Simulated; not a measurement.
Results of a calculation; reference values are marked as such.
All-electron atom: Ra87+ in 1s1.

Level of theory: scalar-relativistic Kohn-Sham, SCAN, spin-polarised, spherical densities, finite nucleus; open shells are filled with parallel spins first (spin-orbit coupling, left out, can overturn this in heavy ions); meta-GGA in the generalised Kohn-Sham scheme; Fermi nuclear charge, rms radius 5.7211 fm (a radial shooting solver on a logarithmic mesh with Libxc functionals).

Energy parts (hartree):
total: -4379.7628
kinetic: 5691.7684
electron-nucleus: -10071.1741
Hartree: 33.2181
exchange-correlation: -33.5752

Orbitals (lengths in bohr, moments of r in powers of bohr):
orbital  occ.  eigenvalue (hartree)      <r>      <r^4>
1s up       1             -4357.917  0.01441  2.351e-07

The highest occupied level is 1s up at -118585 eV. The spin density at the nucleus is 2064390 e/bohr^3 (1s 2064390). The electron density at the nucleus is 2.064e+06 e/bohr^3 (large components only). Spin moment in Bohr magnetons: 1. For comparison, the ionisation energy in NIST's Atomic Spectra Database is 118930 eV (theoretical). In exact Kohn-Sham theory the highest level is minus the ionisation energy, but local and semilocal functionals leave it too shallow, through self-interaction and a potential that decays too fast; potentials with the right tail come closer. The density falls to 0.001 e/bohr^3 at r = 0.10 bohr.

The run behind this needed 0.12 s on one thread (processor not recorded).
